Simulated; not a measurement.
Cost and result for the atomization energy of CH5BOSSi (`[SiH3]OBC=S`) (10 atoms, 9 bonds).

Cartesian coordinates in Å:
```
Si 0.4809 -1.8679 0.2223
O -0.2459 -0.4395 -0.2141
B 0.0350 0.8451 0.0838
C -0.8892 1.9637 -0.5174
S -0.6493 3.5306 -0.2163
H -0.5264 -2.6860 0.9366
H 1.6487 -1.5976 1.0972
H 0.9082 -2.5532 -1.0195
H 0.9626 1.1342 0.7880
H -1.7245 1.6706 -1.1606
```

Total charge 0; spin multiplicity 1. All single points use the PBE0-D4/def2-TZVP geometry. It is one conformer, not always the lowest. Program: an electronic-structure code. All runs use 4 threads of an Intel Xeon 6975P-C on a shared host. Times are those of one run each, without the atoms' runs, and a repeat can differ threefold. Electronic energies, without spin–orbit coupling; frozen cores. CCSD(T)/CBS adds CCSD(T) − MP2 in def2-TZVPP to the MP2 limit, and its time is that of the two runs behind it. T1 = 0.015; the RHF reference is unstable towards UHF.

CCSD(T)/CBS is a level of theory with its own doubt, some kJ/mol a heavy atom from the limit and from the frozen cores, so smaller differences don't rank the functionals.

| level | functions | wall time | atomization (kJ/mol) | difference from CCSD(T)/CBS | per bond |
| --- | --- | --- | --- | --- | --- |
| revPBE-D4/def2-TZVPP | 247 | 1.1 s | 3646.0 | -37.6 | -4.2 |
| BLYP-D4/def2-TZVPP | 247 | 1.2 s | 3681.5 | -2.1 | -0.2 |
| PBE0-D4/def2-TZVPP | 247 | 1.5 s | 3670.5 | -13.1 | -1.5 |
| BHLYP-D4/def2-TZVPP | 247 | 1.6 s | 3586.3 | -97.3 | -10.8 |
| CAM-B3LYP-D4/def2-TZVPP | 247 | 1.8 s | 3698.4 | 14.8 | 1.6 |
| CCSD(T)/def2-SVP | 103 | 2.1 s | 3468.6 | -215.0 | -23.9 |
| r2SCANh-D4/def2-TZVPP | 247 | 2.3 s | 3671.8 | -11.8 | -1.3 |
| B97M-V/def2-TZVPP | 247 | 3.4 s | 3704.8 | 21.2 | 2.4 |
| ωB97X-V/def2-TZVPP | 247 | 3.5 s | 3695.7 | 12.1 | 1.3 |
| ωB97M-V/def2-TZVPP (with forces) | 247 | 4.8 s | 3702.6 | 19.0 | 2.1 |
| MP2/def2-QZVPP | 461 | 12 s | 3714.5 | 30.9 | 3.4 |
| CCSD(T)/def2-TZVPP | 247 | 29 s | 3585.5 | -98.1 | -10.9 |
| CCSD(T)/CBS(def2) | – | 41 s | 3683.6 | 0.0 | 0.0 |

The D4 term adds +33.1 kJ/mol with B3LYP and +17.4 kJ/mol with PBE0; it sums over pairs of atoms, weighted by their polarisabilities, and B3LYP, whose exchange is more repulsive, gets the larger term. At CCSD(T), def2-SVP lies −214.9 kJ/mol from the extrapolated value and def2-TZVPP −98.1 kJ/mol: correlation converges slowly with the basis, and small sets miss more of it in the bonded molecule than in its fragments. From PBE to PBE0 (25 % exact exchange), in def2-TZVPP and without D4, the atomization energy moves by −61.7 kJ/mol: exact exchange takes away binding that semilocal exchange gives to molecules.

B3LYP here is the variant with VWN-RPA as its local correlation; programs differ in this.
